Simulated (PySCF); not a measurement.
The scaffold silaethenyl-X carries different groups X. All species are isolated molecules in the gas phase. One relaxed conformer stands for each flexible species; it need not be the lowest. Strings in code marks are SMILES.

The numbers are results of PBE0-D3(BJ)/def2-TZVP in PySCF, not measurements. 

A: X = carboxy
B: X = hydroxymethyl (`[SiH](CO)=C` (C–Si–C–O torsion -4°, Si–C–O–H torsion -47°))
C: X = methylamino
D: X = silyl (`C=[SiH][SiH3]`)
E: X = methylsulfinyl (`C=[SiH][S@@](C)=O` (C–Si–S–O torsion 10°))
F: X = germyl

A design calls for the highest HOMO in this set. Which member fits?

C (-5.60 eV); next is B (-6.49 eV).
